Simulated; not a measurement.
Consider the substitution at a C–O bond: `FCCO[SiH3]` + CH₃OH → `COCCF` + silanol.

Isolated molecules relaxed with PBE0-D4/def2-TZVP; ΔE leaves out vibrations. CCSD(T)/CBS is the MP2 limit (def2-TZVPP, def2-QZVPP) plus CCSD(T) − MP2 in def2-TZVPP, frozen cores. This one scheme is used for every species. Functionals use def2-TZVPP. B3LYP here is the variant with VWN-RPA as its local correlation; programs differ in this. HSE06 is defined as in plane-wave codes. Each species was taken in one conformer, which may not be the lowest.

```json
{"level": "PBE-D4", "ΔE (kcal/mol)": "-3.3", "difference from CCSD(T)/CBS": "-0.2"}
{"level": "r2SCAN-D4", "ΔE (kcal/mol)": "-3.5", "difference from CCSD(T)/CBS": "-0.4"}
{"level": "PBE0-D4", "ΔE (kcal/mol)": "-3.0", "difference from CCSD(T)/CBS": "0.1"}
{"level": "B3LYP-D4", "ΔE (kcal/mol)": "-2.9", "difference from CCSD(T)/CBS": "0.2"}
{"level": "r2SCANh-D4", "ΔE (kcal/mol)": "-3.4", "difference from CCSD(T)/CBS": "-0.3"}
{"level": "BHLYP-D4", "ΔE (kcal/mol)": "-2.7", "difference from CCSD(T)/CBS": "0.4"}
{"level": "ωB97M-V", "ΔE (kcal/mol)": "-3.4", "difference from CCSD(T)/CBS": "-0.3"}
{"level": "B2PLYP", "ΔE (kcal/mol)": "-3.3", "difference from CCSD(T)/CBS": "-0.2"}
{"level": "revPBE", "ΔE (kcal/mol)": "-2.8", "difference from CCSD(T)/CBS": "0.3"}
{"level": "BLYP", "ΔE (kcal/mol)": "-3.0", "difference from CCSD(T)/CBS": "0.1"}
{"level": "r2SCAN", "ΔE (kcal/mol)": "-3.6", "difference from CCSD(T)/CBS": "-0.5"}
{"level": "PBE0", "ΔE (kcal/mol)": "-3.1", "difference from CCSD(T)/CBS": "0.0"}
{"level": "HSE06", "ΔE (kcal/mol)": "-3.1", "difference from CCSD(T)/CBS": "0.0"}
{"level": "BHLYP", "ΔE (kcal/mol)": "-2.9", "difference from CCSD(T)/CBS": "0.2"}
{"level": "HF/def2-TZVPP", "ΔE (kcal/mol)": "-2.2", "difference from CCSD(T)/CBS": "0.9"}
{"level": "CCSD/def2-TZVPP", "ΔE (kcal/mol)": "-3.2", "difference from CCSD(T)/CBS": "-0.1"}
{"level": "CCSD(T)/CBS", "ΔE (kcal/mol)": "-3.1", "difference from CCSD(T)/CBS": "0"}
```

Largest T1 diagnostic among the species: 0.011.

Leaving LDA and LC-ωPBE aside and taking each functional with its dispersion term where it has one, the values, not all of them listed here, spread over 0.9 kcal/mol, from B97M-V to BHLYP-D4. LDA lies −1.0 kcal/mol from PBE without D4. In def2-TZVPP, CCSD(T) changes the Hartree–Fock value by −1.3 kcal/mol (the triples alone add −0.3 kcal/mol) and MP2 changes it by −1.5 kcal/mol.

CCSD(T)/CBS has its own doubt, a few kJ/mol and more with outer-core shells, so smaller differences from it don't rank the levels.

Wall-clock times of runs on species here (6 to 12 atoms): PBE0-D4/def2-TZVPP single point (4 runs), 1 to 3.5 s each on 2 to 4 threads; LC-wPBE/def2-TZVPP single point (2 runs), 2.2 to 3.1 s each on 4 threads; r2SCANh-D4/def2-TZVPP single point (4 runs), 1.9 to 6.5 s each on 2 to 4 threads; wB97M-V/def2-TZVPP single point (4 runs), 3.9 to 14 s each on 2 to 4 threads; MP2/def2-QZVPP single point (3 runs), 4.3 to 30 s each on 2 to 4 threads; CCSD(T)/def2-QZVPP single point, 87 s on 2 threads. The processor was Arm Neoverse V1 (where recorded). Some hosts were shared with other jobs. The program was a development build.
